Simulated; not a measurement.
Values are calculated unless marked as measured or tabulated.
Correlation energies from several functionals, in hartree. Species: Mc [Rn] 5f14 6d10 7s2 7p3; Fr80+ [He] 2s2 2p3; Ac3+ [Rn]. Level of theory: non-relativistic Kohn-Sham, r2SCAN, spin-polarised, spherical densities, point nucleus; meta-GGA in the generalised Kohn-Sham scheme (a radial shooting solver on a logarithmic mesh with Libxc functionals). Every spin shell is full or empty, so the densities are truly spherical. Functionals are evaluated on that one density, not self-consistently.

functional	Mc	Fr80+	Ac3+
PW92	-12.517	-0.95174	-9.1862
Chachiyo	-12.395	-0.92686	-9.0906
PBE	-7.6202	-0.23071	-5.4278
PBEsol	-8.4614	-0.28768	-6.0665
AM05	-11.885	-0.85404	-8.6722
OP (B88)	-6.3050	-0.30184	-4.6588
TPSS	-7.6123	-0.23689	-5.4254
revTPSS	-7.6651	-0.24068	-5.4680
B95	-9.5387	-0.44858	-6.7827

Run times: 3 timed runs behind this took 0.08 to 0.37 s of wall time each, on one thread (processor not recorded).
